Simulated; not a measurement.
# Abstraction of F: CH2BrF + CBrCl2 → CH2Br + CBrCl2F

Species: CH2BrF (bromofluoromethane) `FCBr`, singlet; CBrCl2 `Cl[C](Cl)Br`, doublet; CH2Br `[CH2]Br`, doublet; CBrCl2F (bromodichlorofluoromethane) `FC(Cl)(Cl)Br`, singlet. A radical takes F: the energy is the difference in strength between two C–F bonds in different surroundings.

Shapes, held fixed at every level: PBE0-D4/def2-TZVP. Programs: an electronic-structure code. The zero-point and thermal change to 298 K, harmonic and unscaled (PBE0-D4/def2-TZVP), is -9.1 kJ/mol.

```csv
level,kind,ΔH(298 K) (kJ/mol),less CCSD(T)/def2-TZVPP
MP2/def2-SVP,perturbation theory,+8.7,-10.8
MP2/def2-TZVPP,perturbation theory,+16.6,-2.9
SPW92/def2-TZVPP,LDA,+24.5,+5.0
r2SCAN0-D4/def2-TZVPP,global hybrid,+21.0,+1.5
CCSD/def2-SVP,coupled cluster or CI,+14.4,-5.1
CCSD/def2-TZVPP,coupled cluster or CI,+21.1,+1.6
CCSD(T)/def2-TZVPP,coupled cluster or CI,+19.5,0.0
```

The highest level, CCSD(T)/def2-TZVPP, gives ΔH(298 K) = +19.5 kJ/mol; the levels span +8.7 to +24.5. The column of differences is taken from that level and isn't an error. No measured value is set beside it here. Open shells run unrestricted. Relativity is left out for Br. Outer-core shells of Br are correlated in most correlated rows, in sets that cover them unevenly.

Timing: 20 timed runs behind this (inputs of 4 to 5 atoms) took 0.4 s to 2.1 min of wall time each (median 4.3 s), on 2 to 4 threads of Arm Neoverse V1 (where recorded). For example: CCSD(T)/def2-SVP single point (4 runs), 0.7 to 5.5 s each; PBE0-D4/def2-TZVP vibrational analysis (4 runs), 14 to 66 s each. This isn't a like-for-like benchmark. Some hosts were shared, and the program was a development build.
